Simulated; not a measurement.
Values are calculated unless marked as measured or tabulated.
All-electron atom: Tb in [Kr] 4d10 4f9.25 5s2 5p5.75 6s2 (fractional occupations, a model configuration).

Level of theory: Dirac Kohn-Sham, BLYP, spin-unpolarised, spherical densities, finite nucleus; open shells fill j = l - 1/2 first; Fermi nuclear charge, rms radius 5.06 fm (a radial shooting solver on a logarithmic mesh with Libxc functionals).

Energy parts (eV):
| part | energy |
|---|---|
| total | -318880.58 |
| kinetic | 348706.57 |
| electron-nucleus | -784995.25 |
| Hartree | 124431.57 |
| exchange-correlation | -7023.47 |

Orbitals (lengths in bohr, moments of r in powers of bohr; <r^-3> diverges for s and p1/2):
orbital  occ.  eigenvalue (eV)  <r^-3>  small-component weight
1s1/2       2        -51800.57       -                5.88e-02
2s1/2       2        -8581.703       -                1.30e-02
2p1/2       2        -8156.339       -                1.31e-02
2p3/2       4        -7409.472   10450                1.21e-02
3s1/2       2        -1901.931       -                4.14e-03
3p1/2       2        -1716.756       -                4.08e-03
3p3/2       4        -1562.596    2231                3.81e-03
3d3/2       4        -1243.178   376.2                3.69e-03
3d5/2       6        -1209.536   333.0                3.61e-03
4s1/2       2        -375.5270       -                1.32e-03
4p1/2       2        -302.9816       -                1.24e-03
4p3/2       4        -268.6636   497.1                1.14e-03
4d3/2       4        -149.1620   71.10                9.69e-04
4d5/2       6        -142.9711   61.98                9.42e-04
4f5/2       6          -2.5656   8.275                5.27e-04
4f7/2    3.25          -1.7972   7.896                5.13e-04
5s1/2       2         -46.9608       -                2.69e-04
5p1/2       2         -27.5551       -                2.09e-04
5p3/2    3.75         -23.2121   61.57                1.83e-04
5d3/2       0          -1.3027   2.243                4.74e-05
5d5/2       0          -1.1193   1.811                4.29e-05
6s1/2       2          -3.5933       -                2.66e-05
6p1/2       0          -1.1861       -                1.27e-05
6p3/2       0          -0.9829   2.872                1.10e-05

The highest occupied level is 4f7/2 at -1.797 eV. Summed over all electrons, <r^2> = 79.58 bohr^2, which gives a Langevin (diamagnetic) susceptibility term of -63 x 10^-6 cm^3/mol.

The run behind this took 0.16 s (wall time) on one thread (processor not recorded).
